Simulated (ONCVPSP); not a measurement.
Pseudopotential generation for fluorine (F): ONCV, PBE, non-relativistic.

F, optimised norm-conserving Vanderbilt (ONCV), made with ONCVPSP 4.0.1 (PBE, non-relativistic). Core [He], reference 2s2 2p5. Waves: 2s: rc 0.40 bohr, ncon 4, nbas 7, qcut 12.7 1/bohr, 1 projector; 2p: rc 1.05 bohr, ncon 4, nbas 7, qcut 15.1 1/bohr, 2 projectors, debl 2.7 Ha. Local part: polynomial inside 0.35 bohr (lpopt 5, dvloc0 2 Ha). Core correction: none.

All-electron outer shells of the reference configuration (PBE, non-relativistic, ld1.x):

| shell | level (eV) | outermost node (bohr) | outermost maximum (bohr) |
| --- | --- | --- | --- |
| 1s | -662.64 | – | 0.11 |
| 2s | -29.82 | 0.24 | 0.76 |
| 2p | -11.12 | – | 0.71 |

Q: Does this generation succeed?

A: No. ONCVPSP 4.0.1 stopped with "optimize: ERROR ps0norm > uunorm, code will stop": the continuity conditions at rc already need more norm inside rc than the all-electron wave has, so norm conservation cannot be met. It happened in the s channel.

Time and hardware: the ONCVPSP run behind this lasted 0.24 s of wall time on one thread (processor not recorded). Launch command: `oncvpspnr.x < F.dat > F.out`.
